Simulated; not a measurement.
The structure below was handed to an optimiser as a first guess. Al(Me)2(OH) (intended: SMILES [CH3][Al]([CH3])[OH]), torsions set: C2-Al1-C6-H7 = 120 deg, C6-Al1-C2-H3 = 60 deg; pre-relaxed with PBE/def2-TZVP. The geometry shown is the pre-relaxed one.

```xyz
11

Al     0.3499    -0.0206     0.2090
C     -1.0695    -1.3817     0.2316
H     -1.2717    -1.7542    -0.7860
H     -2.0172    -0.9526     0.5963
H     -0.8332    -2.2504     0.8634
C      0.2825     1.6398    -0.8278
H      0.3865     2.5176    -0.1707
H     -0.6536     1.7514    -1.3940
H      1.1172     1.6878    -1.5451
O      1.7877    -0.2252     1.1385
H      1.9211    -1.0119     1.6848
```
Charge 0, spin multiplicity 1.

Task: Describe the outcome of relaxing it with frozen-core MP2/def2-TZVP, restricted.

Result: After 6 energy evaluations the energy has fallen by 0.98 kJ/mol and the intended bonds are there. The end point (Cs): probably a shallow saddle point (42i cm⁻¹; another run reaches a lower structure with the same bonds). The set torsions now read 123, 58°. The lowest imaginary mode moves mainly H9, H7, H8. The symmetry of the start probably held the run here.
Displaced along the imaginary mode, the structure relaxes by a further 0.33 kJ/mol and now the bonds are those of the previous point (now against before: another conformation, C–Al–C–H torsions 41/50/69/77/162/171° against 2/58/60/119/123/179°). The end point (C1): minimum. The set torsions now read 69, 77°.

Final geometry:
```xyz
11

Al     0.3877    -0.0424     0.1772
C     -1.1074    -1.3014     0.3242
H     -1.2206    -1.8704    -0.6044
H     -2.0553    -0.7801     0.4831
H     -0.9857    -2.0261     1.1318
C      0.2756     1.6458    -0.7953
H     -0.3929     2.3469    -0.2864
H     -0.1330     1.5051    -1.7999
H      1.2491     2.1294    -0.8911
O      1.8994    -0.3862     0.9050
H      2.0535    -1.1861     1.4136
```

Bonds are judged by distance (1.2 times the sum of covalent radii, 1.32 for bridging hydrogen, 1.5 where pieces are held stiffly; atoms across a flat four-ring of two O, N, S or halogen bridges, and doubly bridged s-block atoms, are not joined).
